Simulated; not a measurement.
C3H9B3O3, charge +2, triplet, geometry from GFN2-xTB of the parent state (a state made from the parent by changing its charge; the spin is typed, not shown lowest); CAM-B3LYP/STO-3G.

The program was given this input:
Input:
```yaml
crystal:
  periodic: [false, false, false]
  atoms:
    - {symbol: C, position_ang: [-1.86921833, -2.30973507, -0.20001952]}
    - {symbol: B, position_ang: [-0.89781226, -1.07389565, -0.09636603]}
    - {symbol: O, position_ang: [0.46707948, -1.27383094, 0.04116915]}
    - {symbol: B, position_ang: [1.29249091, -0.22209950, 0.13036239]}
    - {symbol: C, position_ang: [2.88350992, -0.49012124, 0.28816344]}
    - {symbol: O, position_ang: [0.86577880, 1.05123225, 0.09371161]}
    - {symbol: B, position_ang: [-0.48969592, 1.30369220, -0.04280953]}
    - {symbol: C, position_ang: [-0.99428482, 2.80118990, -0.08592043]}
    - {symbol: O, position_ang: [-1.27447429, 0.21916510, -0.12860370]}
    - {symbol: H, position_ang: [-1.35306759, -3.26268703, -0.15703666]}
    - {symbol: H, position_ang: [-2.42127881, -2.25763040, -1.13753568]}
    - {symbol: H, position_ang: [-2.59061526, -2.27087706, 0.61520608]}
    - {symbol: H, position_ang: [3.22032040, -1.01336254, -0.60324959]}
    - {symbol: H, position_ang: [3.03259602, -1.12420064, 1.15805345]}
    - {symbol: H, position_ang: [3.40374293, 0.45452431, 0.40072714]}
    - {symbol: H, position_ang: [-1.70188331, 2.96037468, 0.72651878]}
    - {symbol: H, position_ang: [-0.18888059, 3.52145244, 0.00580456]}
    - {symbol: H, position_ang: [-1.51295973, 2.97338817, -1.02797967]}
basis:
  gaussian:
    orbitals: STO-3G
hamiltonian:
  xc: cam_b3lyp
total_charge: 2
magnetization: {spin_polarized: false, initial_magnetization: 2}
```

It wrote (shortened):

```
Functional definition: CAM-B3LYP
764 factors; integrals over basis functions are off by at most 1.2e-4 eV
306 factors; integrals over basis functions are off by at most 2.7e-6 eV
mean field evaluation 1: about -11253.8046 eV, gradient 4.0e1 eV
mean field evaluation 2: about -11253.7022 eV, gradient 4.0e1 eV
mean field evaluation 4: about -11259.6278 eV, gradient 4.7e0 eV
mean field evaluation 8: about -11259.7707 eV, gradient 8.2e-1 eV
mean field evaluation 16: about -11259.7710 eV, gradient 3.6e-3 eV
mean field evaluation 32: about -11259.5674 eV, gradient 1.0e0 eV
mean field -11259.77098878 eV, -413.7889516908 hartree, gradient 9.1e-6 eV, S^2 2.000000; 4 other end points of the search recorded, 0 dependent functions left out
reference -11259.77113460 eV, -413.7889570495 hartree; 33, 31 occupied and 21, 23 virtual orbitals, 764 factors
Total energy: -11259.77113460 eV, -413.7889570495 hartree
```
